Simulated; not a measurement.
`C[SiH](F)SS` + `O[SiH](O)S[SiH3]` → `C[SiH](F)S[SiH](O)O` + `[SiH3]SS`  (redistribution)

Program: an electronic-structure code. Geometries: PBE0-D4/def2-TZVP. ΔE: electronic, gas phase. CCSD(T)/CBS is the MP2 limit (def2-TZVPP, def2-QZVPP) plus CCSD(T) − MP2 in def2-TZVPP, frozen cores. Functionals use def2-TZVPP. B3LYP here is the variant with VWN-RPA as its local correlation; programs differ in this. One conformer a species, not always the lowest.

```tsv
level	ΔE (kJ/mol)
B3LYP-D4	-8.0
PBE0	-7.0
HF/def2-TZVPP	-4.3
MP2/def2-QZVPP	-7.6
```

Question: What does CCSD(T)/CBS give? (Best estimate.)

Answer: the program gave: -7.4 kJ/mol. The listed levels differ from it by -0.6, 0.4, 3.1, -0.2 kJ/mol.

Largest T1 diagnostic among the species: 0.012.

In def2-TZVPP, CCSD(T) changes the Hartree–Fock value by −3.4 kJ/mol (the triples alone add −0.8 kJ/mol) and MP2 changes it by −3.5 kJ/mol.

CCSD(T)/CBS has its own doubt, a few kJ/mol and more with outer-core shells, so smaller differences from it don't rank the levels.

Wall-clock times of runs on species here: PBE0-D4/def2-TZVP vibrational analysis (3 runs), 71 s to 2.9 min each. They ran on 2 to 4 threads of AMD EPYC 7B13 or Arm Neoverse V1 (where recorded). Some shared hosts; development build.
